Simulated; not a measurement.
Consider the formal exchange of groups at the Sn–C bond: `C#[C][SnH2][CH3]` + `C[O][AlH2]` → `[CH3][SnH2][AlH2]` + `C#COC`.

Gas-phase electronic energies from the program, PBE0-D4/def2-TZVP geometries. CCSD(T)/CBS is the MP2 limit (def2-TZVPP, def2-QZVPP) plus CCSD(T) − MP2 in def2-TZVPP, frozen cores. This one scheme is used for every species. DFT in def2-TZVPP. B3LYP here is the variant with VWN-RPA as its local correlation; programs differ in this. HSE06 is defined as in plane-wave codes. Elements past krypton have def2 core potentials. For Sn outer-core shells are correlated without core-valence functions, which leaves a few kJ/mol of doubt a bond.

```json
{"level": "LDA (SPW92)", "ΔE (kcal/mol)": "36.8", "difference from CCSD(T)/CBS": "-12.6"}
{"level": "BLYP-D4", "ΔE (kcal/mol)": "44.7", "difference from CCSD(T)/CBS": "-4.7"}
{"level": "B97M-V", "ΔE (kcal/mol)": "47.1", "difference from CCSD(T)/CBS": "-2.3"}
{"level": "B3LYP-D4", "ΔE (kcal/mol)": "45.4", "difference from CCSD(T)/CBS": "-4.0"}
{"level": "HSE06-D4", "ΔE (kcal/mol)": "41.1", "difference from CCSD(T)/CBS": "-8.3"}
{"level": "BHLYP-D4", "ΔE (kcal/mol)": "47.3", "difference from CCSD(T)/CBS": "-2.1"}
{"level": "CAM-B3LYP-D4", "ΔE (kcal/mol)": "47.0", "difference from CCSD(T)/CBS": "-2.4"}
{"level": "B2PLYP", "ΔE (kcal/mol)": "48.3", "difference from CCSD(T)/CBS": "-1.1"}
{"level": "BLYP", "ΔE (kcal/mol)": "44.2", "difference from CCSD(T)/CBS": "-5.2"}
{"level": "r2SCAN", "ΔE (kcal/mol)": "44.8", "difference from CCSD(T)/CBS": "-4.6"}
{"level": "PBE0", "ΔE (kcal/mol)": "41.1", "difference from CCSD(T)/CBS": "-8.3"}
{"level": "r2SCAN0", "ΔE (kcal/mol)": "44.8", "difference from CCSD(T)/CBS": "-4.6"}
{"level": "LC-ωPBE", "ΔE (kcal/mol)": "44.9", "difference from CCSD(T)/CBS": "-4.5"}
{"level": "MP2/def2-SVP", "ΔE (kcal/mol)": "47.8", "difference from CCSD(T)/CBS": "-1.6"}
{"level": "HF/def2-TZVPP", "ΔE (kcal/mol)": "49.4", "difference from CCSD(T)/CBS": "0.0"}
{"level": "MP2/def2-QZVPP", "ΔE (kcal/mol)": "52.1", "difference from CCSD(T)/CBS": "2.7"}
{"level": "CCSD(T)/CBS", "ΔE (kcal/mol)": "49.4", "difference from CCSD(T)/CBS": "0"}
```

Largest T1 diagnostic among the species: 0.013.

At CCSD(T), def2-SVP lies −4.3 kcal/mol from the extrapolated value and def2-TZVPP +0.5 kcal/mol. From BLYP to BHLYP (50 % exact exchange), in def2-TZVPP and without D4, ΔE moves by +3.0 kcal/mol. Leaving LDA and LC-ωPBE aside and taking each functional with its dispersion term where it has one, the values, not all of them listed here, spread over 8.6 kcal/mol, from PBE-D4 to B2PLYP. LDA lies −2.7 kcal/mol from PBE without D4.

CCSD(T)/CBS has its own doubt, a few kJ/mol and more with outer-core shells, so smaller differences from it don't rank the levels.

Wall-clock times of runs on species here (8 to 10 atoms): BLYP-D4/def2-TZVPP single point (4 runs), 0.7 to 2.9 s each on 2 to 4 threads; B3LYP-D4/def2-TZVPP single point (4 runs), 1.1 to 7.5 s each on 2 to 4 threads; CAM-B3LYP-D4/def2-TZVPP single point (4 runs), 1 to 7 s each on 2 to 4 threads; MP2/def2-QZVPP single point (3 runs), 4.7 to 25 s each on 2 to 4 threads; PBE0-D4/def2-TZVP relaxation (4 runs), 6 s to 2.5 min each on 2 to 4 threads; CCSD(T)/def2-QZVPP single point, 71 s on one NVIDIA H100 GPU, with 2 threads. They ran on various AMD EPYC and Arm Neoverse processors (where recorded). Some hosts and some GPUs were shared, so the times are rough. The program was a development build.
